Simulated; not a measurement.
Coulomb parameter of the 5f shell of the mendelevium ion Md3+ in the model configuration [Rn] 5f11 7p1, as a second difference U = [E(n + 0.5) + E(n - 0.5) - 2 E(n)] / (0.5)^2 with all orbitals relaxed. "Bare": the charge of the atom changes with n. "Screened": the 7p shell takes up the change at fixed total charge, which measures U(5f,5f) + U(7p,7p) - 2 U(5f,7p). All-electron calculation, scalar-relativistic Kohn-Sham, r2SCAN, spin-unpolarised, spherical densities, finite nucleus; meta-GGA in the generalised Kohn-Sham scheme; Fermi nuclear charge, rms radius 5.89 fm (estimated from 0.836 A^(1/3) + 0.57 fm). Program: a radial shooting solver on a logarithmic mesh with Libxc functionals.

| case | configuration | E - E(n) (eV) |
|---|---|---|
| start | [Rn] 5f11 7p1 | 0.000 |
| bare +0.5 | [Rn] 5f11.5 7p1 | -20.341 |
| bare -0.5 | [Rn] 5f10.5 7p1 | 24.549 |
| screened +0.5 | [Rn] 5f11.5 7p0.5 | -11.852 |
| screened -0.5 | [Rn] 5f10.5 7p1.5 | 13.495 |

U(bare) = 16.832 eV, U(screened by 7p) = 6.573 eV, against the Slater integral F0(5f,5f) = 24.756 eV with frozen orbitals.

Timing: 5 timed runs behind this needed 0.16 to 0.19 s of wall time each (median 0.18 s), on one thread (processor not recorded).
